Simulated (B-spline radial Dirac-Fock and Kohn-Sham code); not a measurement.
Model: Dirac-Fock ΔSCF + Breit + QED. Program: a radial atomic solver. No correlation.

**Question.** Identify the element and charge state from the binding energies below (tabulated ground configuration; the least bound level is included).

```csv
level,binding energy (eV)
K,99955.4
L1,23382.2
L2,22768.1
L3,20263.3
M1,9549.3
```

**Answer.** Po⁷²⁺: Z = 84 with 12 electrons, [Ne] 3s2. The hydrogen-like estimate √(E/Ry) = 85.7 for the K level lies 1.7 above Z (screening lowers it, relativity raises it); the outermost level, at 9549.3 eV, points to the charge.

**Question.** Identify the element and charge state from the binding energies below (tabulated ground configuration; the least bound level is included).

| level | binding energy (eV) |
| --- | --- |
| L1 | 12990.8 |
| M1 | 3712.0 |
| M2 | 3463.3 |
| M4 | 2756.4 |
| N2 | 1303.6 |
| N5 | 1030.8 |
| N6,7 | 826.4 |

**Answer.** W²⁶⁺: Z = 74 with 48 electrons, [Kr] 4d10 4f2.

**Question.** Identify the element and charge state from the binding energies below (tabulated ground configuration; the least bound level is included).

```csv
level,binding energy (eV)
2p1/2,29064.9
2p3/2,22659.4
3s,8487.7
3p3/2,6513.7
4s,2884.8
4f5/2,1423.3
5d,848.6
```

**Answer.** No²⁸⁺: Z = 102 with 74 electrons, [Xe] 4f14 5d6.

**Question.** Identify the element and charge state from the binding energies below (tabulated ground configuration; the least bound level is included).

```csv
level,binding energy (eV)
L1,22438.7
M4,3858.1
M5,3672.9
N1,1514.2
O4,118.6
"O6,7",6.93
"P4,5",4.50
```

**Answer.** Np: Z = 93 with 93 electrons, [Rn] 5f4 6d1 7s2.

**Question.** Identify the element and charge state from the binding energies below (tabulated ground configuration; the least bound level is included).

```tsv
level	binding energy (eV)
1s	110308.1
3s	5830.2
3p1/2	5477.0
3d5/2	3974.3
4d3/2	1332.4
4d5/2	1293.7
5p	744.8
```

**Answer.** Th²⁵⁺: Z = 90 with 65 electrons, [Kr] 4d10 4f14 5s2 5p3. The hydrogen-like estimate √(E/Ry) = 90.0 for the K level lies 0.0 above Z (screening lowers it, relativity raises it); the outermost level, at 744.8 eV, points to the charge.

Values without a named source are computed, but for edge energies of neutral atoms, which are taken from tables.
